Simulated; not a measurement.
## Molecular dynamics of C$_{2}$H$_{5}$B$_{2}$NO

Input file:

```yaml
crystal:
  periodic: [false, false, false]
  atoms:
    - { symbol: C, position_ang: [2.799375, 0.036846, -0.195192] }
    - { symbol: C, position_ang: [1.713476, -0.535849, -0.221355] }
    - { symbol: B, position_ang: [0.339787, -1.169556, -0.235375] }
    - { symbol: B, position_ang: [-1.055862, -0.191306, 0.016813] }
    - { symbol: "N", position_ang: [-0.877673, 1.167778, 0.360917] }
    - { symbol: O, position_ang: [-2.300893, -0.763205, -0.11839] }
    - { symbol: H, position_ang: [3.767026, 0.506336, -0.179397] }
    - { symbol: H, position_ang: [0.271856, -2.363835, -0.422517] }
    - { symbol: H, position_ang: [-1.617805, 1.836823, 0.54693] }
    - { symbol: H, position_ang: [0.052966, 1.562125, 0.437506] }
    - { symbol: H, position_ang: [-3.026853, -0.143157, 0.030661] }
basis:
  gaussian: { orbitals: def2-SVP }
hamiltonian:
  xc: r2scan
md:
  timestep: 1.0
  n_steps: 150
  ensemble: nve
  temperature: 200.0
  initial_velocities: maxwell_boltzmann
  seed: 617818
  masses: [{ species: H, mass: 2.014 }]
scf:
  lower_state_search: "off"
```

Command:

```bash
$ dft run input.yaml --threads 2 --pin off --max-ram 3072MiB --backend cpu --events-out ev --progress --plain --runs-dir out
```

It starts from a relaxed structure.

Output, in part (one step line in 2, the closing report, with atoms numbered from 0):

```
md step     0: t =     0.00 fs  T =   200.0 K  F+E_penalty+E_count = -7035.70821522 eV  E_kin = 0.232668 eV  conserved = -7035.47554722 eV  (19 SCF iters)
md step     2: t =     2.00 fs  T =   177.4 K  F+E_penalty+E_count = -7035.68074049 eV  E_kin = 0.206432 eV  conserved = -7035.47430871 eV  (22 SCF iters)
md step     4: t =     4.00 fs  T =   157.6 K  F+E_penalty+E_count = -7035.65719556 eV  E_kin = 0.183285 eV  conserved = -7035.47391006 eV  (22 SCF iters)
md step     6: t =     6.00 fs  T =   158.3 K  F+E_penalty+E_count = -7035.65917167 eV  E_kin = 0.184104 eV  conserved = -7035.47506782 eV  (22 SCF iters)
md step     8: t =     8.00 fs  T =   136.3 K  F+E_penalty+E_count = -7035.63306881 eV  E_kin = 0.158572 eV  conserved = -7035.47449651 eV  (22 SCF iters)
md step    10: t =    10.00 fs  T =   111.0 K  F+E_penalty+E_count = -7035.60325253 eV  E_kin = 0.129135 eV  conserved = -7035.47411711 eV  (22 SCF iters)
md step    12: t =    12.00 fs  T =    98.1 K  F+E_penalty+E_count = -7035.58882842 eV  E_kin = 0.114108 eV  conserved = -7035.47472035 eV  (22 SCF iters)
md step    14: t =    14.00 fs  T =    79.3 K  F+E_penalty+E_count = -7035.56632646 eV  E_kin = 0.092310 eV  conserved = -7035.47401617 eV  (23 SCF iters)
md step    16: t =    16.00 fs  T =    77.8 K  F+E_penalty+E_count = -7035.56480845 eV  E_kin = 0.090453 eV  conserved = -7035.47435553 eV  (23 SCF iters)
md step    18: t =    18.00 fs  T =    78.6 K  F+E_penalty+E_count = -7035.56656160 eV  E_kin = 0.091465 eV  conserved = -7035.47509690 eV  (22 SCF iters)
md step    20: t =    20.00 fs  T =    56.0 K  F+E_penalty+E_count = -7035.53902625 eV  E_kin = 0.065122 eV  conserved = -7035.47390445 eV  (22 SCF iters)
md step    22: t =    22.00 fs  T =    57.0 K  F+E_penalty+E_count = -7035.54015916 eV  E_kin = 0.066279 eV  conserved = -7035.47387976 eV  (22 SCF iters)
md step    24: t =    24.00 fs  T =    80.5 K  F+E_penalty+E_count = -7035.56902913 eV  E_kin = 0.093705 eV  conserved = -7035.47532412 eV  (22 SCF iters)
md step    26: t =    26.00 fs  T =    71.3 K  F+E_penalty+E_count = -7035.55733088 eV  E_kin = 0.082896 eV  conserved = -7035.47443466 eV  (22 SCF iters)
md step    28: t =    28.00 fs  T =    60.4 K  F+E_penalty+E_count = -7035.54417612 eV  E_kin = 0.070266 eV  conserved = -7035.47391012 eV  (22 SCF iters)
md step    30: t =    30.00 fs  T =    71.2 K  F+E_penalty+E_count = -7035.55762390 eV  E_kin = 0.082834 eV  conserved = -7035.47478959 eV  (22 SCF iters)
md step    32: t =    32.00 fs  T =    70.9 K  F+E_penalty+E_count = -7035.55697133 eV  E_kin = 0.082453 eV  conserved = -7035.47451856 eV  (23 SCF iters)
md step    34: t =    34.00 fs  T =    67.2 K  F+E_penalty+E_count = -7035.55240974 eV  E_kin = 0.078139 eV  conserved = -7035.47427093 eV  (22 SCF iters)
md step    36: t =    36.00 fs  T =    68.4 K  F+E_penalty+E_count = -7035.55441604 eV  E_kin = 0.079601 eV  conserved = -7035.47481457 eV  (22 SCF iters)
md step    38: t =    38.00 fs  T =    59.3 K  F+E_penalty+E_count = -7035.54301437 eV  E_kin = 0.069018 eV  conserved = -7035.47399614 eV  (22 SCF iters)
md step    40: t =    40.00 fs  T =    69.2 K  F+E_penalty+E_count = -7035.55476885 eV  E_kin = 0.080557 eV  conserved = -7035.47421176 eV  (22 SCF iters)
md step    42: t =    42.00 fs  T =    88.1 K  F+E_penalty+E_count = -7035.57764685 eV  E_kin = 0.102471 eV  conserved = -7035.47517616 eV  (22 SCF iters)
md step    44: t =    44.00 fs  T =    78.4 K  F+E_penalty+E_count = -7035.56542376 eV  E_kin = 0.091174 eV  conserved = -7035.47424979 eV  (22 SCF iters)
md step    46: t =    46.00 fs  T =    76.3 K  F+E_penalty+E_count = -7035.56257883 eV  E_kin = 0.088786 eV  conserved = -7035.47379303 eV  (22 SCF iters)
md step    48: t =    48.00 fs  T =    99.6 K  F+E_penalty+E_count = -7035.59077785 eV  E_kin = 0.115836 eV  conserved = -7035.47494149 eV  (22 SCF iters)
md step    50: t =    50.00 fs  T =   104.7 K  F+E_penalty+E_count = -7035.59637724 eV  E_kin = 0.121779 eV  conserved = -7035.47459795 eV  (22 SCF iters)
md step    52: t =    52.00 fs  T =   101.8 K  F+E_penalty+E_count = -7035.59248334 eV  E_kin = 0.118375 eV  conserved = -7035.47410870 eV  (22 SCF iters)
md step    54: t =    54.00 fs  T =   111.5 K  F+E_penalty+E_count = -7035.60431680 eV  E_kin = 0.129731 eV  conserved = -7035.47458606 eV  (22 SCF iters)
md step    56: t =    56.00 fs  T =   118.4 K  F+E_penalty+E_count = -7035.61207346 eV  E_kin = 0.137726 eV  conserved = -7035.47434757 eV  (22 SCF iters)
md step    58: t =    58.00 fs  T =   129.6 K  F+E_penalty+E_count = -7035.62509423 eV  E_kin = 0.150739 eV  conserved = -7035.47435560 eV  (22 SCF iters)
md step    60: t =    60.00 fs  T =   141.6 K  F+E_penalty+E_count = -7035.63969155 eV  E_kin = 0.164679 eV  conserved = -7035.47501281 eV  (22 SCF iters)
md step    62: t =    62.00 fs  T =   132.1 K  F+E_penalty+E_count = -7035.62788468 eV  E_kin = 0.153683 eV  conserved = -7035.47420144 eV  (22 SCF iters)
md step    64: t =    64.00 fs  T =   133.9 K  F+E_penalty+E_count = -7035.62969281 eV  E_kin = 0.155764 eV  conserved = -7035.47392883 eV  (22 SCF iters)
md step    66: t =    66.00 fs  T =   155.9 K  F+E_penalty+E_count = -7035.65644216 eV  E_kin = 0.181333 eV  conserved = -7035.47510882 eV  (22 SCF iters)
md step    68: t =    68.00 fs  T =   151.6 K  F+E_penalty+E_count = -7035.65100034 eV  E_kin = 0.176324 eV  conserved = -7035.47467616 eV  (22 SCF iters)
md step    70: t =    70.00 fs  T =   136.3 K  F+E_penalty+E_count = -7035.63245850 eV  E_kin = 0.158555 eV  conserved = -7035.47390367 eV  (22 SCF iters)
md step    72: t =    72.00 fs  T =   141.0 K  F+E_penalty+E_count = -7035.63868451 eV  E_kin = 0.164009 eV  conserved = -7035.47467561 eV  (22 SCF iters)
md step    74: t =    74.00 fs  T =   137.6 K  F+E_penalty+E_count = -7035.63481566 eV  E_kin = 0.160071 eV  conserved = -7035.47474433 eV  (22 SCF iters)
md step    76: t =    76.00 fs  T =   121.5 K  F+E_penalty+E_count = -7035.61568897 eV  E_kin = 0.141399 eV  conserved = -7035.47428987 eV  (22 SCF iters)
md step    78: t =    78.00 fs  T =   109.1 K  F+E_penalty+E_count = -7035.60154534 eV  E_kin = 0.126886 eV  conserved = -7035.47465974 eV  (22 SCF iters)
md step    80: t =    80.00 fs  T =    90.9 K  F+E_penalty+E_count = -7035.57996854 eV  E_kin = 0.105780 eV  conserved = -7035.47418873 eV  (22 SCF iters)
md step    82: t =    82.00 fs  T =    84.7 K  F+E_penalty+E_count = -7035.57266285 eV  E_kin = 0.098572 eV  conserved = -7035.47409133 eV  (22 SCF iters)
md step    84: t =    84.00 fs  T =    91.7 K  F+E_penalty+E_count = -7035.58165485 eV  E_kin = 0.106689 eV  conserved = -7035.47496584 eV  (22 SCF iters)
md step    86: t =    86.00 fs  T =    78.0 K  F+E_penalty+E_count = -7035.56531124 eV  E_kin = 0.090791 eV  conserved = -7035.47451984 eV  (22 SCF iters)
md step    88: t =    88.00 fs  T =    63.1 K  F+E_penalty+E_count = -7035.54716960 eV  E_kin = 0.073405 eV  conserved = -7035.47376431 eV  (23 SCF iters)
md step    90: t =    90.00 fs  T =    75.3 K  F+E_penalty+E_count = -7035.56230293 eV  E_kin = 0.087545 eV  conserved = -7035.47475805 eV  (22 SCF iters)
md step    92: t =    92.00 fs  T =    77.0 K  F+E_penalty+E_count = -7035.56435240 eV  E_kin = 0.089542 eV  conserved = -7035.47480995 eV  (22 SCF iters)
md step    94: t =    94.00 fs  T =    63.3 K  F+E_penalty+E_count = -7035.54771314 eV  E_kin = 0.073628 eV  conserved = -7035.47408521 eV  (22 SCF iters)
md step    96: t =    96.00 fs  T =    63.2 K  F+E_penalty+E_count = -7035.54784957 eV  E_kin = 0.073470 eV  conserved = -7035.47437997 eV  (22 SCF iters)
md step    98: t =    98.00 fs  T =    67.6 K  F+E_penalty+E_count = -7035.55321561 eV  E_kin = 0.078639 eV  conserved = -7035.47457645 eV  (22 SCF iters)
md step   100: t =   100.00 fs  T =    68.7 K  F+E_penalty+E_count = -7035.55420624 eV  E_kin = 0.079875 eV  conserved = -7035.47433133 eV  (22 SCF iters)
md step   102: t =   102.00 fs  T =    72.0 K  F+E_penalty+E_count = -7035.55853384 eV  E_kin = 0.083751 eV  conserved = -7035.47478270 eV  (22 SCF iters)
md step   104: t =   104.00 fs  T =    63.4 K  F+E_penalty+E_count = -7035.54812932 eV  E_kin = 0.073795 eV  conserved = -7035.47433386 eV  (22 SCF iters)
md step   106: t =   106.00 fs  T =    60.5 K  F+E_penalty+E_count = -7035.54435831 eV  E_kin = 0.070415 eV  conserved = -7035.47394301 eV  (22 SCF iters)
md step   108: t =   108.00 fs  T =    78.0 K  F+E_penalty+E_count = -7035.56540080 eV  E_kin = 0.090699 eV  conserved = -7035.47470181 eV  (22 SCF iters)
md step   110: t =   110.00 fs  T =    84.8 K  F+E_penalty+E_count = -7035.57349435 eV  E_kin = 0.098688 eV  conserved = -7035.47480621 eV  (22 SCF iters)
md step   112: t =   112.00 fs  T =    78.8 K  F+E_penalty+E_count = -7035.56548595 eV  E_kin = 0.091619 eV  conserved = -7035.47386682 eV  (22 SCF iters)
md step   114: t =   114.00 fs  T =    96.7 K  F+E_penalty+E_count = -7035.58680710 eV  E_kin = 0.112514 eV  conserved = -7035.47429327 eV  (22 SCF iters)
md step   116: t =   116.00 fs  T =   123.4 K  F+E_penalty+E_count = -7035.61838916 eV  E_kin = 0.143519 eV  conserved = -7035.47486974 eV  (22 SCF iters)
md step   118: t =   118.00 fs  T =   132.2 K  F+E_penalty+E_count = -7035.62825469 eV  E_kin = 0.153764 eV  conserved = -7035.47449117 eV  (22 SCF iters)
md step   120: t =   120.00 fs  T =   135.9 K  F+E_penalty+E_count = -7035.63242493 eV  E_kin = 0.158056 eV  conserved = -7035.47436894 eV  (22 SCF iters)
md step   122: t =   122.00 fs  T =   140.8 K  F+E_penalty+E_count = -7035.63838291 eV  E_kin = 0.163808 eV  conserved = -7035.47457442 eV  (22 SCF iters)
md step   124: t =   124.00 fs  T =   141.5 K  F+E_penalty+E_count = -7035.63896754 eV  E_kin = 0.164602 eV  conserved = -7035.47436508 eV  (22 SCF iters)
md step   126: t =   126.00 fs  T =   144.1 K  F+E_penalty+E_count = -7035.64237860 eV  E_kin = 0.167688 eV  conserved = -7035.47469087 eV  (22 SCF iters)
md step   128: t =   128.00 fs  T =   136.4 K  F+E_penalty+E_count = -7035.63339363 eV  E_kin = 0.158679 eV  conserved = -7035.47471430 eV  (22 SCF iters)
md step   130: t =   130.00 fs  T =   119.8 K  F+E_penalty+E_count = -7035.61333371 eV  E_kin = 0.139386 eV  conserved = -7035.47394734 eV  (22 SCF iters)
md step   132: t =   132.00 fs  T =   124.1 K  F+E_penalty+E_count = -7035.61876044 eV  E_kin = 0.144418 eV  conserved = -7035.47434286 eV  (22 SCF iters)
md step   134: t =   134.00 fs  T =   132.6 K  F+E_penalty+E_count = -7035.62934792 eV  E_kin = 0.154298 eV  conserved = -7035.47504979 eV  (22 SCF iters)
md step   136: t =   136.00 fs  T =   116.9 K  F+E_penalty+E_count = -7035.61028994 eV  E_kin = 0.135964 eV  conserved = -7035.47432590 eV  (22 SCF iters)
md step   138: t =   138.00 fs  T =   105.7 K  F+E_penalty+E_count = -7035.59694860 eV  E_kin = 0.122947 eV  conserved = -7035.47400111 eV  (23 SCF iters)
md step   140: t =   140.00 fs  T =   113.2 K  F+E_penalty+E_count = -7035.60642195 eV  E_kin = 0.131741 eV  conserved = -7035.47468132 eV  (22 SCF iters)
md step   142: t =   142.00 fs  T =   113.5 K  F+E_penalty+E_count = -7035.60660499 eV  E_kin = 0.132095 eV  conserved = -7035.47450985 eV  (22 SCF iters)
md step   144: t =   144.00 fs  T =   109.6 K  F+E_penalty+E_count = -7035.60182894 eV  E_kin = 0.127444 eV  conserved = -7035.47438450 eV  (22 SCF iters)
md step   146: t =   146.00 fs  T =   106.4 K  F+E_penalty+E_count = -7035.59840474 eV  E_kin = 0.123810 eV  conserved = -7035.47459462 eV  (22 SCF iters)
md step   148: t =   148.00 fs  T =    98.7 K  F+E_penalty+E_count = -7035.58910369 eV  E_kin = 0.114869 eV  conserved = -7035.47423452 eV  (22 SCF iters)
md step   150: t =   150.00 fs  T =    99.9 K  F+E_penalty+E_count = -7035.59064428 eV  E_kin = 0.116173 eV  conserved = -7035.47447102 eV  (22 SCF iters)
Total energy: -7035.59065495 eV, -258.5531876748 hartree
Atom 0 at     2.774178     0.004297    -0.150650 Å, force    -0.091311     0.224532    -0.187059 eV/Å
Atom 1 at     1.720360    -0.621805    -0.272530 Å, force     0.507948     0.441551     0.270607 eV/Å
Atom 2 at     0.332920    -1.187411    -0.289262 Å, force    -0.254356     0.121942     0.047818 eV/Å
Atom 3 at    -1.016292    -0.147484     0.044832 Å, force     0.042437    -0.193965    -0.032800 eV/Å
Atom 4 at    -0.918818     1.228079     0.385028 Å, force    -0.875338    -0.355765    -0.260594 eV/Å
Atom 5 at    -2.225417    -0.786728    -0.092810 Å, force    -0.693331     0.645000     0.004612 eV/Å
Atom 6 at     3.620897     0.676348    -0.074006 Å, force    -0.084164    -0.371591     0.020778 eV/Å
Atom 7 at     0.136753    -2.343769    -0.577698 Å, force     0.031639    -0.044516     0.016236 eV/Å
Atom 8 at    -1.696196     1.897722     0.405326 Å, force     0.356758    -0.401151     0.097964 eV/Å
Atom 9 at    -0.024836     1.661989     0.451554 Å, force     0.765688     0.402495     0.031003 eV/Å
Atom 10 at    -2.969161    -0.159156     0.015509 Å, force     0.294031    -0.468530    -0.008565 eV/Å
Dipole moment:    -0.111893     0.755314     0.114276 e Å
```

The run went to its last step. The conserved energy stayed within 0.19 meV per atom of its start (net change 0.098 meV per atom), so the integration is sound. Over the second half the temperature averaged 0.50 of the 200 K drawn at the start: a run that starts near a minimum puts about half its kinetic energy into the potential. A run of 0.15 ps of so small a system gives no equilibrium averages.

The same pairs are bonded in the first frame and the last. Pairs count as bonded within 1.25 times the sum of covalent radii (0.12 Å more for H–H).

Last frame:

```xyz
11
Properties=species:S:1:pos:R:3
C 2.774 0.004 -0.151
C 1.720 -0.622 -0.273
B 0.333 -1.187 -0.289
B -1.016 -0.147 0.045
N -0.919 1.228 0.385
O -2.225 -0.787 -0.093
H 3.621 0.676 -0.074
H 0.137 -2.344 -0.578
H -1.696 1.898 0.405
H -0.025 1.662 0.452
H -2.969 -0.159 0.015
```

The run took 5.5 min on 2 threads of Arm Neoverse V1, with other jobs on the host, peak memory 0.14 GiB.
